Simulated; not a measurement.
Someone proposes this structure and relaxes it. [Si(OH)4]+, ligands placed rigidly round Si2: trigonal monopyramidal.

```xyz
9

O     -0.0425     0.1116     1.2089
Si    -0.0425     0.1116    -0.4158
O      1.5821     0.1116    -0.4158
O     -0.8549     1.5187    -0.4158
O     -0.8549    -1.2954    -0.4158
H     -0.5980    -0.5151     1.6627
H      2.0359    -0.5170     0.1376
H     -0.3956     2.3079    -0.1448
H     -0.8296    -1.8339    -1.2011
```
Charge +1, spin multiplicity 2.

### Question
Where does a relaxation with PBE0/def2-TZVP, unrestricted take it?

### Answer
After 15 energy evaluations the energy has fallen by 1.40 eV and the intended bonds are there, in a shape that is four-coordinate with largest angles of 124° and 112°. The end point (C2): minimum.

Final geometry:
```xyz
9

O     -0.2431     0.1664     1.5503
Si     0.0645    -0.0936    -0.0791
O      1.5819     0.1555    -0.4314
O     -0.7894     1.3378    -0.2757
O     -0.7681    -1.3402    -0.5705
H     -1.1066    -0.0936     1.9205
H      2.2813    -0.4856    -0.5794
H     -0.3320     2.1887    -0.1453
H     -0.6886    -1.8354    -1.3893
```

At the end point <S²> = 0.76. Bonds are judged by distance (1.2 times the sum of covalent radii, 1.32 for bridging hydrogen, 1.5 where pieces are held stiffly; atoms across a flat four-ring of two O, N, S or halogen bridges, and doubly bridged s-block atoms, are not joined).
